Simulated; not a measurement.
Question: All-electron atom: No in [Rn] 5f14 7s2 (the NIST ground configuration). Calculated with a radial shooting solver on a logarithmic mesh with Libxc functionals: Dirac Kohn-Sham, exchange-only PBE, spin-unpolarised, spherical densities, finite nucleus; Fermi nuclear charge, rms radius 5.9 fm (estimated from 0.836 A^(1/3) + 0.57 fm).

Spin-orbit splittings of the eigenvalues, e(l+1/2) - e(l-1/2), with zeta = 2 splitting/(2l+1) and mean radii in bohr:

| shell | occ. | splitting (eV) | zeta (eV) | <r> j=l-1/2 | <r> j=l+1/2 |
|---|---|---|---|---|---|
| 2p | 6 | 6486 | 4324 | 0.03804 | 0.04974 |
| 3p | 6 | 1534 | 1023 | 0.1169 | 0.1377 |
| 3d | 10 | 290.1 | 116.0 | 0.1180 | 0.1240 |
| 4p | 6 | 420.2 | 280.1 | 0.2666 | 0.3060 |
| 4d | 10 | 73.70 | 29.48 | 0.2991 | 0.3103 |
| 4f | 14 | 20.72 | 5.919 | 0.2921 | 0.2974 |
| 5p | 6 | 110.7 | 73.80 | 0.5611 | 0.6438 |
| 5d | 10 | ? | ? | 0.7007 | 0.7288 |
| 5f | 14 | 2.326 | 0.6646 | 1.042 | 1.093 |
| 6p | 6 | 16.40 | 10.94 | 1.350 | 1.661 |

Estimate the 5d splitting.

Answer: 16.24 eV (zeta = 6.495 eV).

The run behind this took 0.25 s of wall time on one thread (processor not recorded).
